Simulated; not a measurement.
Es2+, configuration [Rn] 5f10 7s1 (not the ground configuration).

Method: scalar-relativistic Kohn-Sham, BLYP, spin-polarised, spherical densities, finite nucleus; open shells are filled with parallel spins first (spin-orbit coupling, left out, can overturn this in heavy ions); Fermi nuclear charge, rms radius 5.85 fm (estimated from 0.836 A^(1/3) + 0.57 fm); computed with a radial shooting solver on a logarithmic mesh with Libxc functionals.

Energy parts (eV):
part                       energy
total                  -919611.05
kinetic                1117544.21
electron-nucleus      -2359172.40
Hartree                 336731.04
exchange-correlation    -14713.91

Orbitals (lengths in bohr, moments of r in powers of bohr; r(90%) holds 90 % of the orbital's charge):
[
 {"orbital": "1s up", "occ.": "1", "eigenvalue (eV)": "-139019.1", "r(90%)": "0.0228", "<r^4>": "1.312e-07", "<r^2>": "0.0002114"},
 {"orbital": "1s down", "occ.": "1", "eigenvalue (eV)": "-139019.1", "r(90%)": "0.0228", "<r^4>": "1.312e-07", "<r^2>": "0.0002114"},
 {"orbital": "2s up", "occ.": "1", "eigenvalue (eV)": "-26771.60", "r(90%)": "0.0802", "<r^4>": "0.00001728", "<r^2>": "0.003125"},
 {"orbital": "2s down", "occ.": "1", "eigenvalue (eV)": "-26771.57", "r(90%)": "0.0802", "<r^4>": "0.00001728", "<r^2>": "0.003125"},
 {"orbital": "2p up", "occ.": "3", "eigenvalue (eV)": "-21626.77", "r(90%)": "0.0799", "<r^4>": "0.00001707", "<r^2>": "0.002916"},
 {"orbital": "2p down", "occ.": "3", "eigenvalue (eV)": "-21626.74", "r(90%)": "0.0799", "<r^4>": "0.00001706", "<r^2>": "0.002916"},
 {"orbital": "3s up", "occ.": "1", "eigenvalue (eV)": "-6930.479", "r(90%)": "0.195", "<r^4>": "0.0006077", "<r^2>": "0.02005"},
 {"orbital": "3s down", "occ.": "1", "eigenvalue (eV)": "-6929.909", "r(90%)": "0.194", "<r^4>": "0.0006076", "<r^2>": "0.02005"},
 {"orbital": "3p up", "occ.": "3", "eigenvalue (eV)": "-5526.032", "r(90%)": "0.207", "<r^4>": "0.0007702", "<r^2>": "0.02219"},
 {"orbital": "3p down", "occ.": "3", "eigenvalue (eV)": "-5525.428", "r(90%)": "0.207", "<r^4>": "0.0007701", "<r^2>": "0.02218"},
 {"orbital": "3d up", "occ.": "5", "eigenvalue (eV)": "-4440.839", "r(90%)": "0.195", "<r^4>": "0.0006014", "<r^2>": "0.01860"},
 {"orbital": "3d down", "occ.": "5", "eigenvalue (eV)": "-4440.359", "r(90%)": "0.195", "<r^4>": "0.0006013", "<r^2>": "0.01860"},
 {"orbital": "4s up", "occ.": "1", "eigenvalue (eV)": "-1853.625", "r(90%)": "0.406", "<r^4>": "0.01183", "<r^2>": "0.09107"},
 {"orbital": "4s down", "occ.": "1", "eigenvalue (eV)": "-1853.254", "r(90%)": "0.406", "<r^4>": "0.01183", "<r^2>": "0.09108"},
 {"orbital": "4p up", "occ.": "3", "eigenvalue (eV)": "-1396.153", "r(90%)": "0.446", "<r^4>": "0.01710", "<r^2>": "0.1086"},
 {"orbital": "4p down", "occ.": "3", "eigenvalue (eV)": "-1395.843", "r(90%)": "0.446", "<r^4>": "0.01709", "<r^2>": "0.1086"},
 {"orbital": "4d up", "occ.": "5", "eigenvalue (eV)": "-982.9341", "r(90%)": "0.472", "<r^4>": "0.02105", "<r^2>": "0.1175"},
 {"orbital": "4d down", "occ.": "5", "eigenvalue (eV)": "-982.5870", "r(90%)": "0.471", "<r^4>": "0.02102", "<r^2>": "0.1174"},
 {"orbital": "4f up", "occ.": "7", "eigenvalue (eV)": "-562.4194", "r(90%)": "0.476", "<r^4>": "0.02165", "<r^2>": "0.1117"},
 {"orbital": "4f down", "occ.": "7", "eigenvalue (eV)": "-561.8714", "r(90%)": "0.476", "<r^4>": "0.02161", "<r^2>": "0.1117"},
 {"orbital": "5s up", "occ.": "1", "eigenvalue (eV)": "-440.6912", "r(90%)": "0.814", "<r^4>": "0.1945", "<r^2>": "0.3734"},
 {"orbital": "5s down", "occ.": "1", "eigenvalue (eV)": "-438.9731", "r(90%)": "0.813", "<r^4>": "0.1935", "<r^2>": "0.3724"},
 {"orbital": "5p up", "occ.": "3", "eigenvalue (eV)": "-294.5117", "r(90%)": "0.930", "<r^4>": "0.3289", "<r^2>": "0.4812"},
 {"orbital": "5p down", "occ.": "3", "eigenvalue (eV)": "-292.3310", "r(90%)": "0.928", "<r^4>": "0.3272", "<r^2>": "0.4798"},
 {"orbital": "5d up", "occ.": "5", "eigenvalue (eV)": "-153.8023", "r(90%)": "1.10", "<r^4>": "0.6333", "<r^2>": "0.6499"},
 {"orbital": "5d down", "occ.": "5", "eigenvalue (eV)": "-151.2898", "r(90%)": "1.10", "<r^4>": "0.6323", "<r^2>": "0.6487"},
 {"orbital": "5f up", "occ.": "7", "eigenvalue (eV)": "-25.8492", "r(90%)": "1.73", "<r^4>": "4.339", "<r^2>": "1.449"},
 {"orbital": "5f down", "occ.": "3", "eigenvalue (eV)": "-23.4382", "r(90%)": "1.77", "<r^4>": "4.797", "<r^2>": "1.501"},
 {"orbital": "6s up", "occ.": "1", "eigenvalue (eV)": "-78.7608", "r(90%)": "1.79", "<r^4>": "4.526", "<r^2>": "1.776"},
 {"orbital": "6s down", "occ.": "1", "eigenvalue (eV)": "-76.6223", "r(90%)": "1.80", "<r^4>": "4.635", "<r^2>": "1.795"},
 {"orbital": "6p up", "occ.": "3", "eigenvalue (eV)": "-44.0256", "r(90%)": "2.28", "<r^4>": "11.82", "<r^2>": "2.809"},
 {"orbital": "6p down", "occ.": "3", "eigenvalue (eV)": "-42.4519", "r(90%)": "2.30", "<r^4>": "12.24", "<r^2>": "2.857"},
 {"orbital": "7s up", "occ.": "1", "eigenvalue (eV)": "-17.8108", "r(90%)": "4.43", "<r^4>": "167.1", "<r^2>": "10.81"},
 {"orbital": "7s down", "occ.": "0", "eigenvalue (eV)": "-16.9915", "r(90%)": "4.50", "<r^4>": "177.3", "<r^2>": "11.11"}
]

The highest occupied level is 7s up at -17.811 eV. The density falls to 0.001 e/bohr^3 at r = 4.13 bohr. Summed over all electrons, <r^2> = 60.10 bohr^2, which gives a Langevin (diamagnetic) susceptibility term of -47.6 x 10^-6 cm^3/mol.

Timing: the run behind this took 0.33 s of wall time on one thread (processor not recorded).
